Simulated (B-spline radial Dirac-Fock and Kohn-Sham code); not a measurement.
# 5d5/2 photoionisation of Cf⁴⁺ near threshold

System: the Cf⁴⁺ ion, 1s2 2s2 2p6 3s2 3p6 3d10 4s2 4p6 4d10 4f14 5s2 5p6 5d10 5f8 6s2 6p6. The computed 5d5/2 threshold is 182.5 eV; without correlation, outer thresholds are uncertain by 1 to 2 eV. With an open shell the threshold is an average over the terms of the final ion.

Input of the calculation (task.json; shells as n, l, electrons):

```json
{"items": [{
  "Z": 98,
  "q": 4,
  "cfg": [[1, 0, 2], [2, 0, 2], [2, 1, 6], [3, 0, 2], [3, 1, 6], [3, 2, 10], [4, 0, 2], [4, 1, 6], [4, 2, 10], [4, 3, 14], [5, 0, 2], [5, 1, 6], [5, 2, 10], [5, 3, 8], [6, 0, 2], [6, 1, 6]],
  "A": 251,
  "rrms": 5.8435,
  "do": ["binding", "quiet", "photo", "scan"],
  "hv": [60, 72.4, 100, 301.0, 800, 846.0, 860.0, 1486.9, 6480.0, 7050.0, 15000, 17479.3, 22600.0, 37400.0, 40000, 200000]
}]}
```

Command: `python xray_run.py task.json out`

These are calculated numbers from a radial B-spline solver; the model is the independent-particle Dirac-Slater model, thresholds from Dirac-Fock. Interchannel coupling and autoionising resonances are not included, so magnitudes near threshold are approximate.

Q: How do σ and β run from threshold to 400 eV kinetic energy?

A: The cross section has a minimum of 0.16 Mb near 164 eV kinetic energy, a Cooper minimum, where a dipole matrix element changes sign; it needs a radial node in the bound orbital. It is largest at the lowest energy, 0.952 Mb. β ranges from -0.71 (at 163.6 eV) to 1.62.

```tsv
kinetic energy (eV)	σ (Mb)	β
1.5	0.952	0.57
2.3	0.934	0.69
3.7	0.906	0.84
5.7	0.864	1.01
9.0	0.802	1.21
14.0	0.716	1.41
21.9	0.585	1.58
34.2	0.445	1.61
53.5	0.308	1.31
83.7	0.207	0.45
130.9	0.163	-0.56
204.6	0.162	-0.61
319.9	0.165	-0.06
```
